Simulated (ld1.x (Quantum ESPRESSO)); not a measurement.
V: PAW pseudisation with BP86, scalar-relativistic reference atom.

Input for ld1.x (Quantum ESPRESSO) 7.5:

```
&input
   title='V', zed=23., rel=1, dft='BP', iswitch=3,
   config='[Ar] 3d3 4s1.5 4p0.5',
   nld=3, rlderiv=4.40, eminld=-2.0, emaxld=5.0, deld=0.02
 /
 &inputp
   pseudotype=3, lpaw=.true., tm=.true., lloc=-2, rcloc=3.10,
   nlcc=.false.,
   which_augfun='PSQ', rmatch_augfun_nc=.true.,
   file_pseudopw='V.UPF', file_wfcaegen='ae.wfc', file_wfcncgen='nc.wfc', file_beta='beta', file_chi='chi', file_wfcusgen='us.wfc'
 /
6
4S  1  0   1.50   0.00  2.45  2.70  0.0
4S  1  0   0.00   4.25  2.45  2.70  0.0
4P  2  1   0.50   0.00  3.00  4.05  0.0
4P  2  1   0.00   2.60  3.00  4.05  0.0
3D  3  2   3.00   0.00  0.90  1.20  0.0
3D  3  2   0.00   0.40  0.90  1.20  0.0
 &test
   configts(1)='3d3 4s1.5 4p0.5'
 /
```

Command:

```bash
ld1.x < V.in > V.out
```

Resulting log (shortened: banner, matrices, multipoles, cross overlaps and the repeated all-electron block are left out):

```
[... start of the log left out ...]
     s(4P/4P) =  1.000000  <r> =   4.5279  <r2> =   24.1337  r(max) =   3.5859

     ------------------------ End of All-electron run ------------------------

     --------------------- Generating PAW atomic setup --------------------

      Generating local potential from pseudized AE potential:
      Matching radius rcloc =   3.1000
      Enforcing V''(0)=0 (lloc=-2)

      Local pseudo, rcloc= 3.125 Estimated cut-off energy=     3.13 Ry

      Computing core charge for PAW:

       r > 1.49 : true rho core
       r < 1.49 : rho core = a sin(br)/r    a=   3.96  b=   1.78

      Integrated core pseudo-charge :   4.43
      Wfc-us  4S rcutus= 2.690  Estimated cut-off energy=     6.11 Ry
      Wfc-us  4S rcutus= 2.690  Estimated cut-off energy=    15.57 Ry
      Wfc-us  4P rcutus= 4.013  Estimated cut-off energy=     4.73 Ry
      Wfc-us  4P rcutus= 4.013  Estimated cut-off energy=     5.82 Ry
      Wfc-us  3D rcutus= 1.209  Estimated cut-off energy=    77.29 Ry
      Wfc-us  3D rcutus= 1.209  Estimated cut-off energy=    80.35 Ry

     Required augmentation: PSQ   radius:    4.050000

     Q pseudized with Bessel functions
     Expected ecutrho=     503.1371 due to l1=  2   l2=  2

 %%%%%%%%%%%%%%%%%%%%%%%%%%%%%%%%%%%%%%%%%%%%%%%%%%%%%%%%%%%%%%%%%%%%%%%%%%%%%%
     Error in routine new_paw_hamiltonian (1):
     negative rho
 %%%%%%%%%%%%%%%%%%%%%%%%%%%%%%%%%%%%%%%%%%%%%%%%%%%%%%%%%%%%%%%%%%%%%%%%%%%%%%

     stopping ...
```

The run stopped because the spherical valence density built from the smooth waves and the augmentation charge turned negative at some radius.

The run took about 0.2 s on one core of a shared server CPU.
